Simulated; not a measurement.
Results of a calculation; reference values are marked as such.
All-electron atom: the germanium ion Ge+ in [Ar] 3d10 4s2 4p0.75 5p0.25 (fractional occupations, a model configuration).

Level of theory: scalar-relativistic Kohn-Sham, PBE, spin-polarised, spherical densities, finite nucleus; open shells are filled with parallel spins first; Fermi nuclear charge, rms radius 4.0742 fm (a radial shooting solver on a logarithmic mesh with Libxc functionals).

Energy parts (hartree):
total: -2098.47648
kinetic: 2136.48880
electron-nucleus: -5045.91697
Hartree: 890.18970
exchange-correlation: -79.23800

Orbitals (lengths in bohr, moments of r in powers of bohr; r(max) is where P^2 peaks; r(90%) holds 90 % of the orbital's charge):
| orbital | occ. | eigenvalue (hartree) | <r> | r(max) | <r^2> | r(90%) |
|---|---|---|---|---|---|---|
| 1s up | 1 | -403.1995 | 0.04700 | 0.03073 | 0.002973 | 0.0840 |
| 1s down | 1 | -403.1984 | 0.04700 | 0.03073 | 0.002973 | 0.0840 |
| 2s up | 1 | -50.79705 | 0.2100 | 0.1760 | 0.05203 | 0.325 |
| 2s down | 1 | -50.79678 | 0.2100 | 0.1760 | 0.05203 | 0.325 |
| 2p up | 3 | -44.43769 | 0.1837 | 0.1412 | 0.04135 | 0.300 |
| 2p down | 3 | -44.43688 | 0.1837 | 0.1412 | 0.04136 | 0.300 |
| 3s up | 1 | -6.57687 | 0.6242 | 0.5424 | 0.4496 | 0.934 |
| 3s down | 1 | -6.57563 | 0.6242 | 0.5424 | 0.4494 | 0.933 |
| 3p up | 3 | -4.63418 | 0.6471 | 0.5431 | 0.4930 | 0.995 |
| 3p down | 3 | -4.63265 | 0.6469 | 0.5431 | 0.4926 | 0.995 |
| 3d up | 5 | -1.46218 | 0.7355 | 0.5037 | 0.6936 | 1.25 |
| 3d down | 5 | -1.45902 | 0.7330 | 0.5036 | 0.6874 | 1.24 |
| 4s up | 1 | -0.78594 | 2.013 | 1.710 | 4.635 | 3.00 |
| 4s down | 1 | -0.75713 | 2.006 | 1.697 | 4.609 | 3.00 |
| 4p up | 0.75 | -0.46361 | 2.501 | 2.063 | 7.243 | 3.80 |
| 4p down | 0 | -0.43283 | 2.503 | 2.053 | 7.263 | 3.81 |
| 5p up | 0.25 | -0.13839 | 7.024 | 6.449 | 55.55 | 10.2 |

The highest occupied level is 5p up at -3.766 eV. The configuration is held as typed, so some empty levels lie below it. The density falls to 0.001 e/bohr^3 at r = 3.84 bohr.

Cost: the run behind this took 0.22 s of wall time on one thread (processor not recorded).
